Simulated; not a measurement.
Candidate structures and what became of them. [HOSi]+. Multiplicity 1 throughout.

Atoms are numbered as in this geometry, which each start damages in one way:

```xyz
3

O      1.4696    -0.0454     0.0272
Si    -0.0108     0.0008    -0.0002
H     -1.4588     0.0446    -0.0270
```
Charge +1, spin multiplicity 1.

A. bond Si2-H3 stretched by 0.9 A
B. all coordinates scaled by 1.25
C. positions of O1 and Si2 exchanged
D. bond O1-Si2 stretched by 0.5 A
E. all coordinates scaled by 0.88

Task: Which start leads to the lowest structure found with frozen-core CCSD(T)/def2-TZVP, restricted?

Result: C (final structure: lost Si–H; formed O–H (bonds: 1 H–O, 1 O–Si); C∞v).

```
   first stationary point                               final structure  point group  ΔE (kcal/mol)
-  ----------------------  --------------------------------------------  -----------  -------------
A                 minimum                                    same bonds          C∞v           63.8
B                 minimum                                    same bonds          C∞v           63.8
C                 minimum  lost Si–H; formed O–H (bonds: 1 H–O, 1 O–Si)          C∞v            0.0
D                 minimum                                    same bonds          C∞v           63.8
E                 minimum                                    same bonds          C∞v           63.8
```

ΔE is the electronic energy of the final structure above the lowest one found. Bonds are judged by distance (1.2 times the sum of covalent radii, 1.32 for bridging hydrogen, 1.5 where pieces are held stiffly; atoms across a flat four-ring of two O, N, S or halogen bridges, and doubly bridged s-block atoms, are not joined). These are local relaxations, not a global search.
A, B, D, E: The T1 diagnostic is 0.032, a warning sign for a single-reference method.
